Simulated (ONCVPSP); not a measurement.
Pseudopotential generation for gold (Au): ONCV, PBE, scalar-relativistic.

```json
{
 "Element": "Au (Z = 79)",
 "Generator": "ONCVPSP 4.0.1",
 "Type": "optimised norm-conserving Vanderbilt (ONCV)",
 "Functional": "PBE",
 "Relativity": "scalar-relativistic",
 "Frozen core": "[Kr] 4d10 4f14",
 "Valence charge": "19",
 "Reference configuration": "5s2 5p6 5d10 6s1",
 "Partial waves": "5s+6s: rc 1.45 bohr, ncon 4, nbas 7, qcut 8.3 1/bohr, 2 projectors; 5p: rc 1.20 bohr, ncon 3, nbas 8, qcut 6.7 1/bohr, 2 projectors, debl 0.7 Ha; 5d: rc 1.40 bohr, ncon 4, nbas 8, qcut 6.7 1/bohr, 2 projectors, debl 3.7 Ha",
 "Local potential": "polynomial inside 1.00 bohr (lpopt 5, dvloc0 6 Ha)",
 "Core correction": "none"
}
```

In the p channel the program set the typed energies aside and used -2.197, 0.250 Ha.

Results:

```json
{
 "Cutoffs needed": "93 Ha and 202 Ha (the cutoffs (Ha) at which the residual kinetic energy of the hardest occupied pseudo-wave falls to 1 and 0.1 mHa per electron)",
 "Ghost test": "no bound ghost flagged; GHOST(+) flagged for s at 211.5 eV",
 "Largest excitation error": "-113 meV (all-electron minus pseudo) for 5s2 5p5 5d10 6s1, out of 4 test configurations"
}
```

Generation and tests took about 4.7 s on one core of a shared server CPU.
